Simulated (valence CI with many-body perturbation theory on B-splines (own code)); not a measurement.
## Sensitivity of CI+MBPT for Hg XLIX

Calculated by configuration interaction combined with many-body perturbation theory (CI+MBPT): four valence electrons over a frozen Dirac-Fock core [Ar] 3d10, a basis of 6 s, 6 p, 5 d, 3 f, 1 g functions for each j, with the one-electron correlation potential Σ1, the two-electron term Σ2, the three-electron term Σ3, Breit, model QED; selected CI, second order for the rest, scaled by the run's own slope (own B-spline code, finite nucleus).

The last digits are not significant, and no measured levels were compared; by estimate large intervals hold to a few tenths of a per cent, small ones and those within an open d or f shell to about a per cent.

The reference run has the lowest level (4s^2 4p1/2^2) J=0 and an ionisation energy of 2747.86 eV. Its largest variational space holds 10000 state functions.

Levels are named by their leading jj configuration (3d3/2^4 stands for four electrons in 3d with j = 3/2), which in mixed levels can hold well under half, so a name can repeat and another be missing. Letters in brackets count levels of one name in rising energy.

Changed runs:
A. scale of Σ1 1 → 0
B. hole-hole ladder in Σ2 on → off
C. size limit of the variational space 10000 → 1500; second order for the rest on → off
D. Davidson iteration limit 60 → 1 (bad on purpose)

Excitation energies of the reference run in cm⁻¹, and shifts in cm⁻¹:

| Level | Reference | A | B | C | D |
| --- | --- | --- | --- | --- | --- |
| (4s^2 4p1/2 4p3/2) J=1 | 1138150 | -2563 | -79 | +291 | +293 |
| (4s^2 4p1/2 4p3/2) J=2 | 1176990 | -2569 | -43 | +687 | +563 |
| (4s 4p1/2^2 4p3/2) J=2 | 2040930 | -1473 | -76 | +835 | +406 |
| (4s 4p1/2^2 4p3/2) J=1 | 2173420 | -1457 | -0.7 | +639 | +254 |
| (4s^2 4p3/2^2) J=2 | 2344670 | -5129 | -84 | +507 | +635 |
| (4s^2 4p3/2^2) J=0 | 2428230 | -5140 | +8.1 | +10 | +7.2 |
| (4s^2 4p1/2 4d3/2) J=2 | 2545080 | -327 | -89 | +982 | +486 |
| (4s^2 4p1/2 4d3/2) J=1 | 2713290 | -433 | -4.4 | +705 | +366 |
| (4s^2 4p1/2 4d5/2) J=2 | 2869280 | -1519 | -93 | +1028 | +506 |
| (4s^2 4p1/2 4d5/2) J=3 | 2880080 | -1439 | -69 | +640 | +414 |
| (4s 4p1/2 4p3/2^2) J=2 [a] | 3159460 | -3828 | -142 | +641 | +292 |
| (4s 4p1/2 4p3/2^2) J=3 | 3233240 | -3931 | -98 | +729 | +503 |
| Ionisation energy (eV) | 2747.86 | -1.96 | -0.033 | -0.00045 | -0.00022 |

Run D: The Davidson iterations stopped at their limit.

Run times: 5 timed runs behind this (1 unconverged or failed) lasted 29 to 40 s of wall time each (median 36 s), on one thread of Intel Xeon Platinum 8259CL (Skylake/Cascade Lake). The hosts were shared with other jobs, which can slow a run.
